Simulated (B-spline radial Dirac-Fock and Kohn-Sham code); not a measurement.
# Md²⁺: non-radiative channels of the 4d5/2 vacancy

System: Md²⁺ in the configuration [Rn] 5f13, inside a Watson sphere of charge -2 and radius 1.6 Å (a model of the Madelung potential; inside it an electron's potential energy is raised by 18.0 eV).

Input of the calculation (task.json; shells as n, l, electrons):

```json
{"items": [{
  "Z": 101,
  "q": 2,
  "cfg": [[1, 0, 2], [2, 0, 2], [2, 1, 6], [3, 0, 2], [3, 1, 6], [3, 2, 10], [4, 0, 2], [4, 1, 6], [4, 2, 10], [4, 3, 14], [5, 0, 2], [5, 1, 6], [5, 2, 10], [5, 3, 13], [6, 0, 2], [6, 1, 6]],
  "A": 258,
  "rrms": 5.8921,
  "watson": [-2, 1.6],
  "do": ["binding", "quiet", "decay"],
  "holes": ["K", "L1", "L2", "L3", "M1", "M2", "M3", "M4", "M5", "N1", "N2", "N3", "N4", "N5", "N6", "N7"]
}]}
```

Launch: `python xray_run.py task.json out`

Level of theory: independent-particle radiative and Coulomb Auger rates from relativistic LDA hole-state orbitals, with Dirac-Fock energies; a radial finite-basis atomic code. Kinetic energies are configuration averages from the vacuum level; the two-hole energies are estimated from single-hole states.

| transition | kinetic energy (eV) | width (meV) | share (%) |
| --- | --- | --- | --- |
| N5-N7O2 | – | 977 | 14.0 |
| N5-N7O3 | – | 850 | 12.2 |
| N5-N6O5 | – | 761 | 10.9 |
| N5-N7O4 | – | 865 | 12.4 |
| N5-N7O5 | – | 1490 | 21.4 |
| N5-N7P1 | – | 176 | 2.5 |
| N5-N7P2 | – | 154 | 2.2 |
| N5-N7O7 | – | 132 | 1.9 |
| N5-O4O5 | 712.4 | 121 | 1.7 |
| N5-O5O5 | 728.1 | 134 | 1.9 |

A dash stands for an energy that rests on an unreliable hole state.

Coster-Kronig rates are the weakest part of this model and often come out 1.5 to 2.5 times too large. The listed channels hold 81 % of the non-radiative rate. Summed by principal shells, of 6.96 eV in all: NNO 77.8 %, NOO 14.4 %, NNP 6.9 %, NOP 0.9 %.
